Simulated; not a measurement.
`F[SiH]1[SiH2]S1` + `NB(Cl)CO` → `O[SiH]1[SiH2]S1` + `NB(Cl)CF`  (redistribution)

Calculated with an electronic-structure code (gas phase, PBE0-D4/def2-TZVP geometries, no zero-point term in ΔE). CCSD(T)/CBS is the MP2 limit (def2-TZVPP, def2-QZVPP) plus CCSD(T) − MP2 in def2-TZVPP, frozen cores. This one scheme is used for every species. DFT in def2-TZVPP. B3LYP here is the variant with VWN-RPA as its local correlation; programs differ in this. Each species was taken in one conformer, which may not be the lowest.

`F[SiH]1[SiH2]S1`:

Cartesian coordinates in Å:
```
F 1.621 -0.497 1.648
Si 0.188 -0.089 1.079
Si -0.140 0.334 -1.092
S -0.781 -1.517 -0.149
H -0.589 0.431 2.222
H 0.943 0.165 -2.089
H -1.242 1.173 -1.618
```

`NB(Cl)CO`:

Z-matrix (Å, degrees):
```
C
O 1 1.427
B 1 1.575 2 113.4
H 1 1.098 2 111.5 3 126.5
H 1 1.096 2 106.5 3 -119.6
H 2 0.960 1 108.0 3 -81.2
Cl 3 1.777 1 119.1 2 174.2
N 3 1.383 1 120.8 2 -6.4
H 8 1.005 3 124.3 1 -178.2
H 8 1.007 3 119.7 1 -3.2
```

`O[SiH]1[SiH2]S1`:

Cartesian coordinates in Å:
```
O -1.745 0.698 -1.015
Si -0.204 0.157 -0.896
Si 0.751 -0.691 0.951
S 1.199 1.308 0.229
H -2.154 1.042 -0.218
H 0.194 -0.189 -2.273
H 0.049 -0.708 2.258
H 1.909 -1.618 0.963
```

`NB(Cl)CF`:

Cartesian coordinates in Å:
```
N 1.203 0.804 0.198
B 0.362 -0.131 -0.388
Cl 0.945 -1.067 -1.766
C -1.083 -0.403 0.197
F -1.949 -0.970 -0.721
H 0.924 1.386 0.970
H 2.149 0.951 -0.111
H -1.545 0.520 0.569
H -1.005 -1.089 1.052
```

| level | ΔE (kJ/mol) |
| --- | --- |
| PBE0-D4 | 41.4 |
| ωB97M-V | 42.6 |
| r2SCAN | 41.4 |
| B3LYP | 41.4 |
| MP2/def2-TZVPP | 45.8 |
| CCSD(T)/def2-TZVPP | 44.2 |
| HF/def2-QZVPP | 41.3 |
| SCS-MP2/def2-QZVPP | 45.6 |

Question: What does CCSD(T)/CBS give? (Estimate.)

Answer: The calculation gave: +45.4 kJ/mol. The listed levels differ from it by -4.0, -2.8, -4.0, -4.0, 0.4, -1.2, -4.1, 0.2 kJ/mol.

Largest T1 diagnostic among the species: 0.014.

In def2-TZVPP, CCSD(T) changes the Hartree–Fock value by +3.8 kJ/mol (the triples alone add −0.1 kJ/mol) and MP2 changes it by +5.4 kJ/mol.

CCSD(T)/CBS has its own doubt, a few kJ/mol and more with outer-core shells, so smaller differences from it don't rank the levels.

Wall times of runs on species here (7 to 10 atoms): PBE0-D4/def2-TZVPP single point (4 runs), 2.8 to 4.3 s each on 2 threads; B97M-V/def2-TZVPP single point (3 runs), 8.5 to 14 s each on 2 threads; CCSD(T)/def2-QZVPP single point, 23 s on one NVIDIA H100 GPU, with 2 threads; MP2/def2-QZVPP single point (3 runs), 13 to 27 s each on 2 threads; CCSD(T)/def2-TZVPP single point (4 runs), 7.5 s to 2.8 min each on 2 threads, plus one NVIDIA H100 GPU for one of the runs; PBE0-D4/def2-TZVP vibrational analysis (3 runs), 83 s to 2.9 min each on 2 threads. They ran on various AMD EPYC and Arm Neoverse processors. The hosts and some GPUs were shared, so the times are rough. The program was a development build.
